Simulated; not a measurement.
Calculated with an electronic-structure code (gas phase, PBE0-D4/def2-TZVP geometries, no zero-point term in ΔE). CBS: MP2 limit from def2 TZ/QZ plus the TZ coupled-cluster correction, frozen cores. Functionals use def2-TZVPP. B3LYP here is the variant with VWN-RPA as its local correlation; programs differ in this. def2 core potentials past Kr. For Ge, Sn outer-core shells are correlated without core-valence functions, which leaves a few kJ/mol of doubt a bond. Scalar relativity is left out up to krypton. One conformer a species, not always the lowest.

Consider the substitution at a C–S bond: `SC[S][GeH3]` + `[OH][SnH3]` → `SC[O][SnH3]` + `[SH][GeH3]`.

`SC[S][GeH3]`:

Cartesian coordinates in Å:
```
S 0.385 0.940 1.733
C -0.791 1.059 0.360
S -1.431 -0.574 -0.069
Ge 0.441 -1.533 -0.806
H 0.884 2.185 1.625
H -1.661 1.650 0.647
H -0.313 1.517 -0.506
H -0.035 -2.675 -1.716
H 1.222 -0.478 -1.605
H 1.298 -2.091 0.337
```

`[OH][SnH3]`:

```xyz
6

O     0.464    1.359   -0.438
Sn   -0.146   -0.359    0.308
H     0.575    1.340   -1.391
H     1.015   -1.556   -0.067
H    -1.661   -0.743   -0.385
H    -0.247   -0.041    1.973
```

`SC[O][SnH3]`:

```xyz
10

S     1.256    1.257    0.889
C     0.447   -0.345    1.235
O     0.003   -1.022    0.122
Sn   -1.003   -0.036   -1.284
H     2.306    0.748    0.223
H     1.156   -0.977    1.777
H    -0.362   -0.068    1.926
H     0.086    0.663   -2.388
H    -1.876   -1.318   -1.990
H    -2.013    1.098   -0.509
```

`[SH][GeH3]`:

Cartesian coordinates in Å:
```
S 1.254 0.158 -1.169
Ge -0.237 0.148 0.481
H 0.635 -0.800 -1.878
H -0.293 -1.236 1.145
H -1.628 0.527 -0.051
H 0.268 1.203 1.472
```

```json
{"level": "PBE-D4", "ΔE (kcal/mol)": "2.4", "difference from CCSD(T)/CBS": "-1.5"}
{"level": "r2SCAN-D4", "ΔE (kcal/mol)": "1.7", "difference from CCSD(T)/CBS": "-2.2"}
{"level": "PBE0-D4", "ΔE (kcal/mol)": "2.7", "difference from CCSD(T)/CBS": "-1.2"}
{"level": "ωB97X-V", "ΔE (kcal/mol)": "2.2", "difference from CCSD(T)/CBS": "-1.7"}
{"level": "ωB97M-V", "ΔE (kcal/mol)": "2.7", "difference from CCSD(T)/CBS": "-1.2"}
{"level": "PBE", "ΔE (kcal/mol)": "2.0", "difference from CCSD(T)/CBS": "-1.9"}
{"level": "r2SCAN", "ΔE (kcal/mol)": "1.6", "difference from CCSD(T)/CBS": "-2.3"}
{"level": "B3LYP", "ΔE (kcal/mol)": "1.5", "difference from CCSD(T)/CBS": "-2.4"}
{"level": "HF/def2-TZVPP", "ΔE (kcal/mol)": "0.8", "difference from CCSD(T)/CBS": "-3.1"}
{"level": "MP2/def2-TZVPP", "ΔE (kcal/mol)": "4.6", "difference from CCSD(T)/CBS": "0.7"}
{"level": "SCS-MP2/def2-TZVPP", "ΔE (kcal/mol)": "3.8", "difference from CCSD(T)/CBS": "-0.1"}
{"level": "CCSD(T)/def2-TZVPP", "ΔE (kcal/mol)": "2.7", "difference from CCSD(T)/CBS": "-1.2"}
{"level": "HF/def2-QZVPP", "ΔE (kcal/mol)": "0.8", "difference from CCSD(T)/CBS": "-3.1"}
{"level": "SCS-MP2/def2-QZVPP", "ΔE (kcal/mol)": "4.4", "difference from CCSD(T)/CBS": "0.5"}
{"level": "HF/CBS(def2)", "ΔE (kcal/mol)": "0.8", "difference from CCSD(T)/CBS": "-3.1"}
{"level": "MP2/CBS(def2)", "ΔE (kcal/mol)": "5.8", "difference from CCSD(T)/CBS": "1.9"}
{"level": "CCSD(T)/CBS", "ΔE (kcal/mol)": "3.9", "difference from CCSD(T)/CBS": "0"}
```

Largest T1 diagnostic among the species: 0.014.

In def2-TZVPP, CCSD(T) changes the Hartree–Fock value by +1.9 kcal/mol (the triples alone add +0.2 kcal/mol) and MP2 changes it by +3.8 kcal/mol.

CCSD(T)/CBS has its own doubt, a few kJ/mol and more with outer-core shells, so smaller differences from it don't rank the levels.

Wall-clock times of runs on species here (6 to 10 atoms): PBE-D4/def2-TZVPP single point (4 runs), 0.8 to 2.8 s each on 2 to 4 threads; B97M-V/def2-TZVPP single point (2 runs), 2.5 to 4 s each on 2 to 4 threads; wB97X-V/def2-TZVPP single point (4 runs), 2.5 to 9 s each on 2 to 4 threads; PBE0-D4/def2-TZVP relaxation (4 runs), 5.5 to 36 s each on 2 to 4 threads; PBE0-D4/def2-TZVP vibrational analysis (2 runs), 21 to 33 s each on 2 to 4 threads; CCSD(T)/def2-QZVPP single point, 1.9 min on 4 threads. The processor was Arm Neoverse V1 (where recorded). Some hosts were shared, and the program was a development build.
